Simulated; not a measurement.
The input:
Input:
```yaml
crystal:
  periodic: [false, false, false]
  atoms:
    - {symbol: Sb, position_ang: [0.15115564, -0.02374865, 0.58077506]}
    - {symbol: Cl, position_ang: [-1.20761803, -1.50295095, -0.65312206]}
    - {symbol: Cl, position_ang: [-0.30965558, 1.86731347, -0.74901609]}
    - {symbol: C, position_ang: [1.91450198, -0.52657204, -0.57914064]}
    - {symbol: H, position_ang: [2.69862019, 0.18795072, -0.36344326]}
    - {symbol: H, position_ang: [1.65652369, -0.48774154, -1.63015239]}
    - {symbol: H, position_ang: [2.24255782, -1.52375868, -0.31474005]}
basis:
  gaussian:
    orbitals: def2-SV_P_.json
hamiltonian:
  xc: hf
```
The basis file holds def2-SV(P) in the JSON format of the Basis Set Exchange.

Task: What is the computed number of basis functions (HF/def2-SV(P))?

Result: 82

Task: Estimate the total energy that HF/def2-SV(P) returns for this input.

Result: -1197.6131 Eh
